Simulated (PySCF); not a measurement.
**A series of derivatives of C#C[SiH2]OC**

Parent skeleton `[CH:1]#[C:2][SiH2:3][O:4][CH3:5]`; one hydrogen on atom 5 is replaced by X. Hydrogens on one atom are averaged.

No relativistic terms, single conformer, fast rotation and ring inversion assumed for equivalent nuclei, no solvent model. Geometry: GFN2-xTB; NMR shieldings at PBE0/pcSseg-1/GIAO; PySCF 2.14.

Shifts are taken against calculated references (same method and geometry level): 13C and 29Si and 1H vs TMS; H2O for 17O.

Parent (X = H): C1 103.1, C2 88.1, Si3 -49.7, O4 3.2, C5 53.2, H(C1) 1.97, H(Si3) 4.94, H(C5) 3.85 ppm. Effects are Δδ = δ(X) − δ(H), positive for deshielding.

Question: Order these by the shift of H(C5), most shielded first.
A. X = CHF2
B. X = N-pyrrolyl
C. X = CH=NMe

Answer: A (+0.23 ppm), C (+0.63 ppm), B (+1.80 ppm).

Experimental scales use liquid or dissolved standards, which lie at an offset from isolated H2O (liquid H2O: subtract about 36 ppm).

Time and hardware: 6 timed runs behind this (PBE0/pcSseg-1 NMR shielding; inputs of 11 to 19 atoms) took 7.5 to 68 s of wall time each (median 49 s), on one thread of Arm Neoverse N1 or Arm Neoverse V2 (where recorded). Some hosts were shared, so the times are rough.
